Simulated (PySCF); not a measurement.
**Highest orbital energy against ionisation energy along the halogens**

Calculated with PySCF 2.14, no spin-orbit coupling. Each cell gives −ε(HOMO) / ΔSCF in eV; NIST values include spin-orbit coupling, (s) semi-empirical, (t) theoretical.

```tsv
species	UHF	LDA	PBE	PBE0	r2SCAN	NIST (lowest levels)
F⁺ (def2-TZVPPD, non-relativistic)	35.658 / 33.412	26.157 / 35.259	26.441 / 35.421	29.026 / 35.258	27.028 / 35.116	34.971
Cl⁺ (def2-TZVPPD, non-relativistic)	23.638 / 22.579	18.342 / 23.972	18.372 / 23.854	19.949 / 23.842	18.723 / 23.808	23.814
Br⁺ (def2-TZVPPD, non-relativistic)	21.095 / 20.251	16.622 / 21.650	16.522 / 21.384	17.926 / 21.396	16.889 / 21.461	21.591
I⁺ (def2-TZVPPD with the def2 core potential (28 electrons), ECP)	18.379 / 17.684	14.690 / 19.032	14.538 / 18.727	15.750 / 18.747	14.837 / 18.760	19.131
At⁺ (def2-TZVPPD with the def2 core potential (60 electrons), ECP)	17.283 / 16.644	13.942 / 18.064	13.743 / 17.724	14.875 / 17.727	13.990 / 17.673	17.88 ± 0.02 (s)
```

Question: How far is −ε(HOMO) from ΔSCF on average for each method, and why?

Answer: UHF 1.10 eV; LDA -5.64 eV; PBE -5.50 eV; PBE0 -3.89 eV; r2SCAN -5.07 eV. Hartree-Fock orbital energies lack relaxation and so exceed the ΔSCF value; semilocal functionals have convex E(N) from self-interaction, so their HOMO lies far too high; exact exchange moves hybrids part of the way back.
